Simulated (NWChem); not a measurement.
Species: InH$_{5}$S; SMILES of its parts S.[InH3]

```xyz
7

In     0.0115    -0.7400     0.0000
H      0.8643    -0.8863     1.5055
H      0.8643    -0.8863    -1.5055
H     -1.7276    -0.8318     0.0000
S      0.0706     2.1411     0.0000
H     -0.8474     2.3035     0.9778
H     -0.8474     2.3035    -0.9778
```
Atoms are numbered in this order, from 1.

All runs: NWChem. Coordinates come from a PBE0/def2-SVP optimisation. def2 effective core potentials on In; no spin-orbit coupling. Level r2SCAN/def2-SVP: energy and gradient on several grids; changes count from the extra-fine grid, which is no exact limit either.

| grid | size of the energy change (μHa) | largest change of a gradient component (μHa/bohr) | time, medium = 1 (rough) |
|---|---|---|---|
| xcoarse | 9000 | 2000 | about 1 |
| coarse | 20 | 2000 | about 1 |
| medium | 50 | 100 | about 1 |
| fine | < 10 | 30 | about 1 |
| xfine | < 10 | < 30 | 2 |
